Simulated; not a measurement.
Start from `CC(C)C(C)(C)S` and change one atom or group to get `CC(C)C(C)(C)C`.

PBE0-D4/def2-TZVP geometries, multiplicity 1. Each molecule was computed in one conformer, which needn't be the lowest.

```json
{"property": "LUMO energy (PBE/def2-TZVPP) / eV", "`CC(C)C(C)(C)S`": "-0.47"}
{"property": "HOMO energy (ωB97M-V/def2-TZVPP) / eV", "`CC(C)C(C)(C)S`": "-8.91"}
{"property": "HOMO energy (PBE0/def2-TZVPP) / eV", "`CC(C)C(C)(C)S`": "-6.66"}
{"property": "size of the dipole moment (PBE/def2-TZVPP) / D", "`CC(C)C(C)(C)S`": "1.61"}
{"property": "HOMO–LUMO gap (PBE/def2-TZVPP) / eV", "`CC(C)C(C)(C)S`": "4.96"}
{"property": "HOMO–LUMO gap (B3LYP/def2-TZVPP) / eV", "`CC(C)C(C)(C)S`": "6.61"}
```

Question: What does the change do to each property? (Best estimate.)

Answer: The calculation gave: 
| property | `CC(C)C(C)(C)C` | shift |
| --- | --- | --- |
| LUMO energy (PBE/def2-TZVPP) / eV | 0.25 | 0.72 |
| HOMO energy (ωB97M-V/def2-TZVPP) / eV | -10.76 | -1.85 |
| HOMO energy (PBE0/def2-TZVPP) / eV | -8.48 | -1.82 |
| size of the dipole moment (PBE/def2-TZVPP) / D | 0.08 | -1.53 |
| HOMO–LUMO gap (PBE/def2-TZVPP) / eV | 7.43 | 2.47 |
| HOMO–LUMO gap (B3LYP/def2-TZVPP) / eV | 9.03 | 2.42 |

With PBE0 the HOMO falls by 1.82 eV and the LUMO rises by 0.58 eV, so the gap widens by about 2.40 eV. PBE moves the HOMO by -1.76 eV and ωB97M-V by -1.85 eV. Dipoles are sizes alone; their direction can turn.

Positive LUMOs are unbound, so they and the gaps depend on the basis.

B3LYP here is the variant with VWN-RPA as its local correlation; programs differ in this.

Wall times of runs on species here (21 to 23 atoms): PBE0-D4/def2-TZVPP single point (2 runs), 2 to 2.9 s each; B97M-V/def2-TZVPP single point (2 runs), 3.8 to 3.9 s each; wB97M-V/def2-TZVPP single point (2 runs), 4.7 to 7.5 s each; PBE0-D4/def2-TZVP relaxation (2 runs), 9 to 17 s each. They ran on one NVIDIA H100 GPU, with 2 to 3 threads of AMD EPYC 7R13 (where recorded). Some hosts and some GPUs were shared, so the times are rough. The program was a development build.
